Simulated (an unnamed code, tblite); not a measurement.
Isomers of B$_{3}$N$_{3}$ (singlet), found by a short tight-binding search and relaxed with PBE0-D4/def2-SVP in the unnamed code.

The xTB rows come from tblite. Correlated methods freeze 6 core orbitals.

Run but left out: HF/def2-TZVPP (A: restricted singlet, unstable towards broken spin symmetry).

A further structure is left out (an occupied level 0.15 to 0.43 eV above an empty one); at PBE0-D4/def2-TZVP its energy lies 5.17 eV above the lowest shown.

A: The restricted singlet is unstable towards broken spin symmetry in Hartree–Fock (as tested in another run); at PBE-D4/def2-TZVP, r2SCAN-D4/def2-TZVP, B97M-V/def2-TZVP, PBE0-D4/def2-TZVP and others this wasn't settled. At CCSD(T)/def2-TZVPP T1 of the charge 0 singlet is large (up to 0.030), so the single-reference result is doubtful. At CCSD(T)/def2-TZVPP the restricted singlet (for correlated methods, its reference) is unstable: a solution with broken spin symmetry lies lower. B: At CCSD(T)/def2-TZVPP T1 of the charge 0 singlet is large (up to 0.020), so the single-reference result is doubtful.

Other spin states weren't relaxed.

A:

```tsv
atom	x (Å)	y (Å)	z (Å)
B1	-0.893	-0.583	-0.085
B2	0.900	-0.028	-0.468
B3	0.438	-1.074	0.758
N4	-0.248	0.220	0.976
N5	-0.434	0.277	-1.150
N6	0.237	1.188	-0.031
```

B:

Cartesian coordinates in Å:
```
B 0.351 -0.083 1.030
B 0.572 0.580 -0.726
B -0.922 -0.497 -0.304
N -0.795 -0.807 1.009
N -0.488 0.116 -1.432
N 1.283 0.691 0.423
```

Estimate their order by electronic energy at PBE0-D4/def2-TZVP, counted from the lowest.

B (0.0) < A (198.0), in kcal/mol.

Do the other levels pick the same lowest one?

All that were run do. Energies above each level's lowest (kcal/mol):

```json
{"level": "GFN1-xTB", "A": "120.7", "B": "0.0"}
{"level": "GFN2-xTB", "A": "154.4", "B": "0.0"}
{"level": "PBE-D4/def2-TZVP", "A": "186.0", "B": "0.0"}
{"level": "r2SCAN-D4/def2-TZVP", "A": "198.6", "B": "0.0"}
{"level": "B97M-V/def2-TZVP", "A": "197.6", "B": "0.0"}
{"level": "PBE0-D4/def2-TZVP", "A": "198.0", "B": "0.0"}
{"level": "CAM-B3LYP-D4/def2-TZVP", "A": "212.6", "B": "0.0"}
{"level": "MP2/def2-TZVPP", "A": "196.6", "B": "0.0"}
{"level": "CCSD/def2-TZVPP", "A": "203.8", "B": "0.0"}
{"level": "CCSD(T)/def2-TZVPP", "A": "193.4", "B": "0.0"}
```
Point groups (tolerance 0.1 Å): A not assigned, B D3h. Lower isomers may exist.

Wall times with 6 atoms in the input: PBE-D4/def2-TZVP single point in the unnamed code (2 runs), 1.1 to 1.4 s each on 4 threads; PBE0-D4/def2-TZVP single point in the unnamed code (2 runs), 1.5 s each on 4 threads; CAM-B3LYP-D4/def2-TZVP single point in the unnamed code (2 runs), 1.7 to 1.9 s each on 4 threads; r2SCAN-D4/def2-TZVP single point in the unnamed code (2 runs), 2.5 s each on 4 threads; B97M-V/def2-TZVP single point in the unnamed code (2 runs), 3.6 to 3.9 s each on 4 threads; CCSD(T)/def2-TZVPP single point in the unnamed code (2 runs), 11 to 32 s each on 4 threads. They ran on Arm Neoverse V1. The times give a sense of scale, and aren't a controlled comparison. The hosts were shared with other jobs. The unnamed code was a development build.
